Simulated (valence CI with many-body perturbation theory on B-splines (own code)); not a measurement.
Ra25+ in brief

Calculated by relativistic CI+MBPT: three valence electrons over a frozen Dirac-Fock core [Kr] 4d10 4f14, a basis of 11 s, 11 p, 10 d, 8 f, 5 g, 2 h functions for each j, with the one-electron correlation potential Σ1 (screened to all orders), the two-electron term Σ2, the three-electron term Σ3, Breit, model QED; selected single and double excitations, second order for the rest, scaled by the run's own slope (own B-spline code, finite nucleus).

No measured spectrum was set against this ion. As an estimate, levels hold to about 250 cm⁻¹ or 0.2 % of their energy and the worst to 1 %, as in measured heavy ions of charge 2 to 7. The list stops below the first excitations out of the core.

Levels are named by their leading jj configuration (3d3/2^4 stands for four electrons in 3d with j = 3/2), which in mixed levels can hold well under half, so a name can repeat and another be missing.

Rates and lifetimes use the calculated energies. Strong lines usually hold to 10 to 20 %, long lifetimes can be off by a factor of two.

Problem. What is the ground level?

Solution. (5s^2 5p1/2) J=1/2, composition 100 % 5s²5p ²P°, g = 0.663.

Problem. Where does the other parity begin?

Solution. At (5s 5p1/2^2) J=1/2, 470510 cm⁻¹.

Problem. How well does LS coupling describe the low levels?

Solution. Among the lowest 7 levels the leading LS term, summed over configurations, holds 78 % on average. For single configurations the figures are 77 % in LS and 98 % in jj coupling. Terms mix most in the J = 1/2 level at 470510 cm⁻¹, where the leading one holds 58 %.

Problem. Name the longest-lived excited levels whose lifetime is computed, and their main decay.

Solution. (5s^2 5p3/2) J=3/2 at 416980 cm⁻¹ lives 1.40 μs, mostly by M1 to (5s^2 5p1/2) J=1/2.

Problem. Among levels below 958830 cm⁻¹, which E1 lines absorb most strongly from the ground level?

Solution. to (5s 5p1/2 5p3/2) J=3/2 at 10.90 nm, f = 0.648; to (5s 5p1/2 5p3/2) J=1/2 at 10.80 nm, f = 0.573; to (5s 5p1/2^2) J=1/2 at 21.25 nm, f = 0.118.

Problem. What is the ionisation energy?

Solution. 754.21 eV; NIST lists 770 ± 40 eV (theoretical).

Run time: the calculation behind this took 1.7 min (wall time) on one thread of Arm Neoverse V1. The host was shared with other jobs.
